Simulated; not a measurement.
Reactions of `OB(O)[Se]C(F)(F)F`.

Gas-phase electronic energies from the program, PBE0-D4/def2-TZVP geometries. CCSD(T)/CBS is the MP2 limit (def2-TZVPP, def2-QZVPP) plus CCSD(T) − MP2 in def2-TZVPP, frozen cores. This one scheme is used for every species. DFT in def2-TZVPP. For Br, Se outer-core shells are correlated without core-valence functions, which leaves a few kJ/mol of doubt a bond. Scalar relativity is left out up to krypton. Each species was taken in one conformer, which may not be the lowest.

| reaction | CCSD(T)/CBS(def2) (kJ/mol) |
| --- | --- |
| `OB(O)[Se]C(F)(F)F` + `FC(F)(F)S` → `OB(O)SC(F)(F)F` + `FC(F)(F)[SeH]` | 0 |
| `OB(O)[Se]C(F)(F)F` + H₂O → `OB(O)O` + `FC(F)(F)[SeH]` | ? |
| `OB(O)[Se]C(F)(F)F` + `CBr` → `C[Se]B(O)O` + `FC(F)(F)Br` | 5 |
| `OB(O)[Se]C(F)(F)F` + `C=COC` → `C=COB(O)O` + `C[Se]C(F)(F)F` | -106 |
| `OB(O)[Se]C(F)(F)F` + `C=C(C)O` → `C=C(O)B(O)O` + `C[Se]C(F)(F)F` | 48 |

Fill in the missing values. (Best estimate.)

Computed: `OB(O)[Se]C(F)(F)F` + H₂O → `OB(O)O` + `FC(F)(F)[SeH]`: -62.9 kJ/mol.

Largest T1 diagnostic: 0.013, for `C=C(O)B(O)O`.

Wall-clock times of runs on species here: PBE0-D4/def2-TZVP vibrational analysis (10 runs), 0.8 s to 2.4 min each. They ran on 2 to 4 threads of Arm Neoverse V1 or Arm Neoverse V2 (where recorded). Some shared hosts; development build.
